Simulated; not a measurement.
Reaction (adduct formation): `CBC` + PH₃ → `C[BH-](C)[PH3+]`

Isolated molecules relaxed with PBE0-D4/def2-TZVP; ΔE leaves out vibrations. CCSD(T)/CBS adds triple-zeta CCSD(T) − MP2 to the extrapolated MP2 energy (def2 sets, frozen cores). This one scheme is used for every species. DFT in def2-TZVPP. Each species was taken in one conformer, which may not be the lowest.

```
        level  ΔE (kJ/mol)
    revPBE-D4        -59.9
HF/def2-QZVPP         17.1
```

Q: What does CCSD(T)/CBS give? (An estimate is asked.)

A: the program gave: -41.5 kJ/mol. The listed levels differ from it by -18.4, 58.6 kJ/mol.

Largest T1 diagnostic among the species: 0.013.

The D4 term adds −19.8 kJ/mol with B3LYP and −10.7 kJ/mol with PBE0; it sums over pairs of atoms, weighted by their polarisabilities, and B3LYP, whose exchange is more repulsive, gets the larger term. At CCSD(T), def2-SVP lies +4.0 kJ/mol from the extrapolated value and def2-TZVPP +2.3 kJ/mol.

B3LYP here is the variant with VWN-RPA as its local correlation; programs differ in this.

CCSD(T)/CBS has its own doubt, a few kJ/mol and more with outer-core shells, so smaller differences from it don't rank the levels.

Wall times of runs on species here (4 to 14 atoms): CCSD(T)/def2-SVP single point (3 runs), 0.2 to 5 s each; PBE0-D4/def2-TZVP vibrational analysis (3 runs), 8.5 s to 2.9 min each. They ran on 2 to 4 threads of Arm Neoverse V1 (where recorded). Some hosts were shared, so the times are rough. The program was a development build.
